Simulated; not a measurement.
Species: C₈H₄S₂, SMILES `S=c1ccc2c(=S)ccc1=2` (charge 0, multiplicity 1).

Q: Give a relaxed geometry from PBE-D3(BJ)/def2-SVP.

A: the end point of this relaxation (outside a Z-matrix the atoms follow the SMILES, hydrogens last).
Z-matrix (Å, degrees):
```
C
C 1 1.3757
C 2 1.4724 1 107.87
C 1 1.4724 2 107.87 3 -180.00
C 1 1.4744 2 109.98 3 0.00
C 5 1.3701 1 107.74 2 0.00
H 6 1.0962 5 128.23 1 -179.99
H 5 1.0981 6 127.17 7 0.01
C 2 1.4744 1 109.98 4 0.00
C 9 1.3701 2 107.74 1 0.00
H 10 1.0962 9 128.23 2 -180.00
H 9 1.0981 10 127.17 11 0.00
S 3 1.6463 2 127.51 1 180.00
S 4 1.6463 1 127.51 2 -180.00
```
